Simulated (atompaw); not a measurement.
## Pseudopotential generation for Pb (Z = 82): PAW (atompaw), LDA (PW92), scalar-relativistic.

lead, PAW, made with atompaw 4.2.0.5 (LDA (PW92), scalar-relativistic). Core [Xe] 4f14 5d10, reference 6s2 6p2. Waves: 6s (bound): rc 2.25 bohr; 6s channel at -0.5 Ry: rc 2.25 bohr; 6p (bound): rc 1.10 bohr; 6p channel at 0.85 Ry: rc 2.25 bohr; 6d channel at 0.05 Ry: rc 1.95 bohr. Local part: bessel scheme, radius 1.95 bohr. Core correction: smooth core density matched at 1.35 bohr. Augmentation charge: sinc compensation charge, radius 1.65 bohr; PAW radius 2.25 bohr; waves and projectors: custom rrkj vanderbiltortho.

All-electron outer shells of the reference configuration (LDA (PW92), scalar-relativistic, ld1.x):

```tsv
shell	level (eV)	outermost node (bohr)	outermost maximum (bohr)
5p	-85.96	0.49	0.88
5d	-21.29	0.52	1.07
6s	-12.32	1.01	1.95
6p	-3.70	1.18	2.63
```

(1) Does this generation succeed?

## Answers

(1) No. atompaw 4.2.0.5 stopped with "atompaw: The overlap operator has at least one negative eigenvalue!": the overlap operator built from these waves and projectors is not positive definite. The 6p radius of 1.10 bohr lies inside the outermost node of the all-electron wave at 1.18 bohr.

The atompaw run behind this lasted 9.5 s of wall time on one thread (processor not recorded).
